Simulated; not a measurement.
Results of a calculation; reference values are marked as such.
Exchange energies: the exact (Fock) value of the Kohn-Sham orbitals and density-functional approximations, as 100 (|E| - |E exact|)/|E exact|, negative where the magnitude is too small. Species: Cm+ [Rn] 5f7 7s2; Xe [Xe]; U46+ [Kr] 4d10. Level of theory: non-relativistic Kohn-Sham, exchange-only PBE, spin-polarised, spherical densities, point nucleus (a radial shooting solver on a logarithmic mesh with Libxc functionals). Every spin shell is full or empty, so the densities are truly spherical. Functionals are evaluated on that one density, not self-consistently.

functional            Cm+        Xe      U46+
exact (hartree)  -462.135  -178.978  -346.389
LDA                 -3.50     -4.72     -4.33
PBE                 -0.33     -0.44     -0.40
RPBE                -0.23     -0.26     -0.22
PW91                +0.04     -0.02     -0.01
PW86                -0.45     -0.24     -0.36
AM05                -3.34     -4.42     -4.00
SOGGA               -1.67     -2.24     -2.04
TPSS                -0.47     -0.33     -0.40
MS2                 -0.67     -0.62     -0.66
Tao-Mo              -0.83     -0.83     -0.84
TASK                -1.71     -2.21     -1.88

Timing: 3 timed runs behind this needed 0.19 to 0.34 s of wall time each, on one thread (processor not recorded).
